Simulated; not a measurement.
Results of a calculation; reference values are marked as such.
The caesium ion Cs37+, 18 electrons, occupied as [Ar]. Code: a radial shooting solver on a logarithmic mesh with Libxc functionals. Model: Dirac Kohn-Sham, PBE, spin-unpolarised, spherical densities, point nucleus.

Unscreened Slater integrals over Kohn-Sham orbitals (eV). Large and small components are both included.

integral          value
F0(3p3/2,3p3/2)  90.762
F2(3p3/2,3p3/2)  45.525
F0(3p3/2,3p1/2)  92.289
G2(3p3/2,3p1/2)  45.803
F0(3p3/2,3s1/2)  89.868
G1(3p3/2,3s1/2)  58.239
F0(3p3/2,2p3/2)  120.19
F2(3p3/2,2p3/2)  30.704
G0(3p3/2,2p3/2)  12.217
G2(3p3/2,2p3/2)  13.418
F0(3p1/2,3p1/2)  93.932
F0(3p1/2,3s1/2)  91.314
G1(3p1/2,3s1/2)  57.963
F0(3p1/2,2p3/2)  123.73
G2(3p1/2,2p3/2)  13.285
F0(3s1/2,3s1/2)  89.205
F0(3s1/2,2p3/2)  116.85
G1(3s1/2,2p3/2)  11.821
F0(2p3/2,2p3/2)  250.89
F2(2p3/2,2p3/2)  119.58

Time and hardware: the calculation behind this took 0.05 s on one thread (processor not recorded).
